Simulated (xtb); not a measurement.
HOZn, charge +1, singlet, from a rough starting geometry (GFN-xTB shapes and energies of metal compounds can be far from the true ones).

xtb was given this input:
```
$ xtb mol.xyz --gfn 2 --chrg 1 --opt vtight --json

# file mol.xyz
3

Zn    -0.83459672    -0.68352527    -0.78066086
O      0.32939563    -0.16180446     0.32728717
H      0.47773399     0.84896841     0.41848466
```

Q: What does this run give for the total energy at the end of the optimisation, HOMO-LUMO gap?

A: 
```
Item                                               Result
-------------------------------------------  ------------
total energy at the end of the optimisation  -4.543437 Ha
HOMO-LUMO gap                                     2.45 eV
```
